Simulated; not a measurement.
The nobelium ion No+, 101 electrons, occupied as [Rn] 5f13.5 6d0.5 7s1 (fractional occupations, a model configuration). Method: scalar-relativistic Kohn-Sham, r2SCAN, spin-polarised, spherical densities, finite nucleus; open shells are filled with parallel spins first (spin-orbit coupling, left out, can overturn this in heavy ions); meta-GGA in the generalised Kohn-Sham scheme; Fermi nuclear charge, rms radius 5.9 fm (estimated from 0.836 A^(1/3) + 0.57 fm); computed with a radial shooting solver on a logarithmic mesh with Libxc functionals.

Local quantities along the radius. ELF = 1/(1 + alpha^2) is the electron localisation function; alpha = (tau - tau_W)/tau_unif compares the Pauli kinetic energy density with that of the uniform gas (summed over spins); 4 pi r^2 rho is in e/bohr; r v_xc is r times the local exchange-correlation potential of spin up (hartree bohr, multiplicative part alone); -r V(r) is the screened charge that the Kohn-Sham potential of spin up presents (atomic units). tau is taken from the large components.

r (bohr),ELF,alpha,4 pi r^2 rho,r v_xc,-r V(r)
0.0009263,1.000,0.01852,35.56,-0.2012,101.3
0.001087,1.000,0.02049,42.69,-0.2190,101.2
0.001276,0.999,0.02294,50.92,-0.2391,101.1
0.001497,0.999,0.02600,60.29,-0.2614,100.9
0.001757,0.999,0.02991,70.78,-0.2860,100.7
0.002062,0.999,0.03498,82.29,-0.3130,100.5
0.002419,0.998,0.04169,94.59,-0.3422,100.2
0.002816,0.997,0.05025,106.7,-0.3719,99.89
0.003305,0.996,0.06265,119.3,-0.4052,99.53
0.003879,0.994,0.08029,131.1,-0.4405,99.11
0.004552,0.989,0.1061,141.2,-0.4776,98.62
0.005341,0.979,0.1450,148.6,-0.5169,98.07
0.006268,0.960,0.2051,152.7,-0.5585,97.43
0.007356,0.918,0.2997,152.9,-0.6000,96.71
0.008563,0.838,0.4396,149.5,-0.6268,95.91
0.01005,0.696,0.6604,143.4,-0.6118,94.92
0.01179,0.521,0.9581,136.6,-0.5588,93.76
0.01384,0.386,1.262,132.3,-0.5615,92.51
0.01624,0.335,1.409,133.8,-0.6445,91.17
0.01906,0.375,1.290,143.2,-0.6914,89.61
0.02236,0.493,1.014,160.4,-0.7891,87.90
0.02604,0.627,0.7713,180.6,-0.9106,86.10
0.03055,0.724,0.6178,199.1,-1.001,83.96
0.03585,0.749,0.5796,207.2,-1.058,81.57
0.04208,0.691,0.6688,200.8,-1.085,78.93
0.04938,0.543,0.9174,183.6,-1.049,75.99
0.05794,0.386,1.260,167.4,-1.021,72.81
0.068,0.356,1.345,165.1,-0.9909,69.35
0.07916,0.469,1.064,178.9,-1.241,66.08
0.0929,0.633,0.7615,198.3,-1.438,62.34
0.109,0.701,0.6539,201.9,-1.539,58.33
0.1279,0.622,0.7792,180.3,-1.486,54.05
0.1501,0.417,1.183,148.0,-1.337,49.57
0.1762,0.324,1.445,131.8,-1.216,45.00
0.2067,0.472,1.057,140.8,-1.591,40.80
0.2407,0.659,0.7198,153.0,-1.814,36.69
0.2824,0.710,0.6390,143.2,-1.867,32.41
0.3315,0.595,0.8247,108.4,-1.680,28.23
0.389,0.357,1.342,72.97,-1.397,24.25
0.4565,0.304,1.515,56.61,-1.290,20.62
0.5357,0.510,0.9796,55.59,-1.640,17.56
0.6286,0.640,0.7494,54.37,-1.773,14.52
0.7318,0.606,0.8066,46.75,-1.710,11.79
0.8588,0.509,0.9824,35.69,-1.600,9.328
1.008,0.456,1.093,26.30,-1.526,7.340
1.183,0.476,1.048,19.40,-1.479,5.786
1.388,0.512,0.9768,13.82,-1.413,4.590
1.629,0.490,1.020,9.009,-1.277,3.659
1.911,0.386,1.262,5.253,-1.087,2.945
2.225,0.252,1.722,2.895,-0.9236,2.462
2.611,0.174,2.182,1.523,-0.8624,2.185
3.064,0.205,1.970,0.8616,-0.8772,2.060
3.596,0.339,1.397,0.5201,-0.9465,2.040
4.22,0.423,1.167,0.2963,-0.7126,1.754
4.952,0.346,1.373,0.1418,-0.4811,1.496
5.811,0.148,2.397,0.05304,-0.08549,1.090
6.765,0.031,5.626,0.01606,-0.2041,1.205
7.939,0.003,18.21,0.003393,-0.1577,1.158
9.316,0.000,75.03,0.0005203,-0.08264,1.083

On this mesh the ELF has minima near r = 0.016, 0.068, 0.18, 0.46, 1.0, 2.6 bohr, which separate the shells, and maxima near 0.036 (0.75), 0.11 (0.70), 0.28 (0.71), 0.63 (0.64), 1.4 (0.51), 4.2 (0.42).

Time and hardware: the run behind this took 0.34 s of wall time on one thread (processor not recorded).
